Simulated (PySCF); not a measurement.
Species: C6H2NO3 (charge -1).
Cartesian coordinates in Å at the GFN2-xTB level; atoms count from 1:
```xyz
12
C6H2NO3 angstrom
N     -3.6278    1.1555   -0.6431
C     -2.5645    0.7665   -0.4262
C     -1.3067    0.2497   -0.1313
C     -0.9845   -0.8892    0.5859
C      0.4136   -0.9529    0.5933
C      0.8659    0.1425   -0.1150
C      2.3547    0.5621   -0.4170
O      2.4948    1.5917   -1.0718
O      3.1765   -0.2239    0.0604
O     -0.1698    0.8621   -0.5486
H     -1.6841   -1.5691    1.0350
H      1.0329   -1.6957    1.0526
```

The calculation used TDDFT wB97X-D/def2-SVPD, vertical, gas phase, core orbitals frozen in the response in PySCF 2.14.0, density-fitted response routines.

Frontier orbitals with the atoms that hold most of them (Löwdin shares over 4%, at most four atoms; ? is withheld):

```tsv
orbital	ε (eV)	atoms
HOMO-3	-5.26	C3 22%, C6 20%, C5 16%, N1 11%
HOMO-2	-4.87	O9 46%, O8 39%, C7 12%
HOMO-1	-4.78	?
HOMO	?	O8 60%, O9 27%, C7 7%
LUMO	3.62	?
LUMO+1	5.05	C2 29%, N1 21%, C4 13%, C3 10%
LUMO+2	5.16	C2 25%, N1 21%, C4 19%, H11 16%
```

(1) Give the leading atoms of the LUMO.

(2) Give the leading atoms of the HOMO-1.

(3) What is the HOMO energy, and the HOMO–LUMO gap?

## Answers

(1) C4 (bonded to 2 C and H) 17%; N1 (bonded to C) 16%; C2 (bonded to C and N) 14%; C6 (bonded to 2 C and O) 14%. By element: carbon 45% or more, nitrogen 16%.

(2) O9 (bonded to C) 52%; O8 (bonded to C) 19%; C6 (bonded to 2 C and O) 12%; C7 (bonded to C and 2 O) 12%. By element: oxygen 71% or more, carbon 24% or more.

(3) ε(HOMO) = -4.58 eV; the gap is 8.20 eV (0.3013 hartree).

Question: The HOMO–LUMO gap is 8.20 eV. Where does the response calculation put the lowest singlet, and from which orbitals?

Answer: S1 is at 4.18 eV (f = 0.0000), 4.01 eV below the gap, made of HOMO→LUMO (72%), HOMO→LUMO+3 (13%), HOMO-1→LUMO (12%). 

Question: One configuration dominates each of S1, S2 and S3. Which, and how do the shares of the two leading atoms of either orbital change from the occupied to the empty one?

Answer: 
- S1 (4.18 eV, f 0.0000), HOMO→LUMO (72%): O8 60% → at most 14%, O9 27% → at most 14%, C4 at most 4% → 17%, N1 at most 4% → 16%
- S2 (4.34 eV, f 0.0000), HOMO-1→LUMO (73%): O9 52% → at most 14%, O8 19% → at most 14%, C4 at most 5% → 17%, N1 at most 5% → 16%
- S3 (4.97 eV, f 0.125), HOMO-2→LUMO (87%): O9 46% → at most 14%, O8 39% → at most 14%, C4 at most 4% → 17%, N1 at most 4% → 16%

Run time: the TDDFT wB97X-D/def2-SVPD run behind this (12 atoms in its input) took 42 s of wall time on one thread of Intel Xeon 6975P-C, with a peak memory of 0.92 GiB. The host was shared with other jobs.
